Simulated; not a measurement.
Results of a calculation; reference values are marked as such.
All-electron atom: neutral dysprosium in [Xe] 4f10 6s2. Level of theory: Dirac Kohn-Sham, B86b exchange with PBE correlation, spin-unpolarised, spherical densities, point nucleus; open shells fill j = l - 1/2 first (a radial shooting solver on a logarithmic mesh with Libxc functionals).

Unscreened Slater integrals over Kohn-Sham orbitals (cm^-1). Large and small components are both included. Empty in this configuration: 6p1/2.

| integral | value |
|---|---|
| F0(4f7/2,4f7/2) | 235010 |
| F2(4f7/2,4f7/2) | 107600 |
| F4(4f7/2,4f7/2) | 66785 |
| F6(4f7/2,4f7/2) | 47852 |
| F0(4f7/2,4f5/2) | 237530 |
| F2(4f7/2,4f5/2) | 108950 |
| F4(4f7/2,4f5/2) | 67658 |
| G2(4f7/2,4f5/2) | 108690 |
| G4(4f7/2,4f5/2) | 67506 |
| G6(4f7/2,4f5/2) | 48380 |
| F0(4f7/2,6s1/2) | 63093 |
| G3(4f7/2,6s1/2) | 2221.9 |
| F0(4f7/2,5p3/2) | 149170 |
| F2(4f7/2,5p3/2) | 50899 |
| G2(4f7/2,5p3/2) | 28268 |
| G4(4f7/2,5p3/2) | 21228 |
| F0(4f7/2,6p1/2) | 46821 |
| G4(4f7/2,6p1/2) | 979.65 |
| F0(4f5/2,4f5/2) | 240100 |
| F2(4f5/2,4f5/2) | 110350 |
| F4(4f5/2,4f5/2) | 68564 |
| F0(4f5/2,6s1/2) | 63180 |
| G3(4f5/2,6s1/2) | 2102.4 |
| F0(4f5/2,5p3/2) | 149930 |
| F2(4f5/2,5p3/2) | 50549 |
| G2(4f5/2,5p3/2) | 27535 |
| G4(4f5/2,5p3/2) | 20777 |
| F0(4f5/2,6p1/2) | 46861 |
| G2(4f5/2,6p1/2) | 1074.5 |
| F0(6s1/2,6s1/2) | 48267 |
| F0(6s1/2,5p3/2) | 60790 |
| G1(6s1/2,5p3/2) | 4465.5 |
| F0(6s1/2,6p1/2) | 40117 |
| G1(6s1/2,6p1/2) | 24251 |
| F0(5p3/2,5p3/2) | 125140 |
| F2(5p3/2,5p3/2) | 66933 |
| F0(5p3/2,6p1/2) | 45716 |
| G2(5p3/2,6p1/2) | 1726.0 |
| F0(6p1/2,6p1/2) | 35300 |

Cost: the calculation behind this needed 0.26 s (wall time) on one thread of Intel Xeon Platinum 8488C. The host was shared with other jobs, which can slow a run.
